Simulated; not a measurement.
Species: the curium ion Cm7+. Configuration: [Hg] 5f5 6p4 (the NIST ground configuration).

Calculated with a radial shooting solver on a logarithmic mesh with Libxc functionals: scalar-relativistic Kohn-Sham, BLYP, spin-polarised, spherical densities, finite nucleus; open shells are filled with parallel spins first (spin-orbit coupling, left out, can overturn this in heavy ions); Fermi nuclear charge, rms radius 5.8153 fm.

Energy parts (eV):
total: -848704.12
kinetic: 1015653.07
electron-nucleus: -2155866.53
Hartree: 305330.24
exchange-correlation: -13820.89

Orbitals (lengths in bohr, moments of r in powers of bohr; <r^-3> diverges for s and p1/2):
\begin{tabular}{lrrrr}
orbital & occ. & eigenvalue (eV) & <r^-3> & <r^2> \\ \hline
1s up & 1 & -128805.8 & - & 0.0002317 \\
1s down & 1 & -128805.7 & - & 0.0002317 \\
2s up & 1 & -24565.14 & - & 0.003441 \\
2s down & 1 & -24565.06 & - & 0.003441 \\
2p up & 3 & -20121.55 & 57060 & 0.003148 \\
2p down & 3 & -20121.44 & 57060 & 0.003148 \\
3s up & 1 & -6360.153 & - & 0.02205 \\
3s down & 1 & -6359.357 & - & 0.02205 \\
3p up & 3 & -5138.653 & 14070 & 0.02404 \\
3p down & 3 & -5137.813 & 14070 & 0.02404 \\
3d up & 5 & -4144.294 & 1502 & 0.02010 \\
3d down & 5 & -4143.621 & 1502 & 0.02009 \\
4s up & 1 & -1731.913 & - & 0.1008 \\
4s down & 1 & -1731.330 & - & 0.1008 \\
4p up & 3 & -1333.313 & 3787 & 0.1189 \\
4p down & 3 & -1332.803 & 3786 & 0.1189 \\
4d up & 5 & -955.2420 & 371.6 & 0.1291 \\
4d down & 5 & -954.6772 & 371.6 & 0.1290 \\
4f up & 7 & -563.5087 & 84.62 & 0.1249 \\
4f down & 7 & -562.6825 & 84.63 & 0.1248 \\
5s up & 1 & -466.5369 & - & 0.4196 \\
5s down & 1 & -463.9681 & - & 0.4178 \\
5p up & 3 & -340.3517 & 945.7 & 0.5350 \\
5p down & 3 & -337.1533 & 953.7 & 0.5320 \\
5d up & 5 & -213.2776 & 77.99 & 0.7201 \\
5d down & 5 & -209.4668 & 78.92 & 0.7147 \\
5f up & 5 & -95.2547 & 10.49 & 1.323 \\
5f down & 0 & -90.8752 & 10.59 & 1.333 \\
6s up & 1 & -142.1402 & - & 1.808 \\
6s down & 1 & -137.5745 & - & 1.826 \\
6p up & 3 & -107.3757 & 199.9 & 2.491 \\
6p down & 1 & -103.3456 & 193.2 & 2.554 \\
6d up & 0 & -72.3476 & 14.10 & 3.938 \\
6d down & 0 & -69.5710 & 12.93 & 4.144 \\
7s up & 0 & -63.8691 & - & 6.654 \\
7s down & 0 & -62.5770 & - & 6.881 \\
\end{tabular}

The highest occupied level is 5f up at -95.255 eV. The spin density at the nucleus is -52.58 e/bohr^3 (1s -5.25, 2s -1.01, 3s -18.38, 4s 20.41, 5s -72.82, 6s 24.48). Summed over all electrons, <r^2> = 35.85 bohr^2, which gives a Langevin (diamagnetic) susceptibility term of -28.4 x 10^-6 cm^3/mol. Spin moment in Bohr magnetons: 7. The electron density at the nucleus is 9.655e+06 e/bohr^3 (large components only). For comparison, the ionisation energy in NIST's Atomic Spectra Database is 112 eV (theoretical). In exact Kohn-Sham theory the highest level is minus the ionisation energy, but local and semilocal functionals leave it too shallow, through self-interaction and a potential that decays too fast; potentials with the right tail come closer.

The run behind this took 0.38 s of wall time on one thread (processor not recorded).
